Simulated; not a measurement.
Reactions of `FC(F)(F)[TeH]`.

Gas-phase electronic energies from the program, PBE0-D4/def2-TZVP geometries. CCSD(T)/CBS is the MP2 limit (def2-TZVPP, def2-QZVPP) plus CCSD(T) − MP2 in def2-TZVPP, frozen cores. This one scheme is used for every species, atoms too. Functionals use def2-TZVPP. B3LYP here is the variant with VWN-RPA as its local correlation; programs differ in this. No spin–orbit coupling; open shells (•) take unrestricted orbitals. Spin–orbit coupling would lower the free atoms: a little for Cl. Elements past krypton have def2 core potentials. Bonds to Br, Ge, Te, Zn are less sure, by a few kJ/mol each and by 10 to 20 or more in all where they break to atoms, as the def2 sets lack core-valence functions. Scalar relativity is left out up to krypton. One conformer a species, not always the lowest.

```
                                                                                     reaction  B3LYP-D4 (eV)  ωB97X-V (eV)  CCSD/CBS(def2) (eV)
                    `FC(F)(F)[TeH]` + `[NH2][AlH][SiH3]` → `[NH2][AlH][SiH2][TeH]` + `FC(F)F`          -1.30         -1.29                -1.41
                    `FC(F)(F)[TeH]` + `C=[C]([GeH3])Br` → `C=[C]([GeH3])[TeH]` + `FC(F)(F)Br`          -0.03         -0.04                -0.07
                                                `FC(F)(F)[TeH]` + Cl• → `FC(F)(F)[Te]`• + HCl          -1.35         -1.38                -1.33
                                        `FC(F)(F)[TeH]` + `CCCCl` → `CCC[TeH]` + `FC(F)(F)Cl`          -0.03         -0.06                -0.10
                                          `FC(F)(F)[TeH]` + `C=C=O` → `O=C=C[TeH]` + `FC(F)F`          -0.38         -0.38                -0.45
                `FC(F)(F)[TeH]` + `O[SiH2][CH2][GeH3]` → `O[SiH2]C[TeH]` + `F[C](F)(F)[GeH3]`          -0.06         -0.04                -0.08
`FC(F)(F)[TeH]` + `C#[C][Ge]([Cl])([Cl])[Cl]` → `C#C[TeH]` + `F[C](F)(F)[Ge]([Cl])([Cl])[Cl]`           0.23          0.24                 0.28
                                               `FC(F)(F)[TeH]` + CH₃OH → `OC[TeH]` + `FC(F)F`          -0.31         -0.29                -0.36
                                 `FC(F)(F)[TeH]` + `[CH3][ZnH]` → `[CH3][Zn][TeH]` + `FC(F)F`          -1.91         -1.92                -2.12
                                                   `FC(F)(F)[TeH]` + H₂S → `FC(F)(F)S` + H₂Te           0.02         -0.04                 0.01
```

**Question.** Give the CCSD(T)/CBS values in the same order. (An estimate is asked.)

**Answer.** The calculation gave: -1.40, -0.08, -1.34, -0.10, -0.45, -0.08, 0.28, -0.36, -2.06, 0.02 eV.

Largest T1 diagnostic: 0.016, for `C=C=O`.

Wall times of runs on species here (2 to 12 atoms): PBE0-D4/def2-TZVPP single point (27 runs), 0.2 to 13 s each on 2 to 4 threads, plus one NVIDIA H100 GPU for one of the runs; wB97X-V/def2-TZVPP single point (27 runs), 0.45 to 19 s each on 2 to 4 threads, plus one NVIDIA H100 GPU for one of the runs; CCSD(T)/def2-QZVPP single point (7 runs), 0.95 to 87 s each on 2 to 4 threads, plus one NVIDIA H100 GPU for one of the runs; PBE0-D4/def2-TZVP vibrational analysis (22 runs), 1.5 s to 4.9 min each on 2 to 4 threads, plus one NVIDIA H100 GPU for 2 of the runs. They ran on various AMD EPYC, Arm Neoverse and Intel Xeon processors (where recorded). Some hosts and some GPUs were shared with other jobs. The program was a development build.
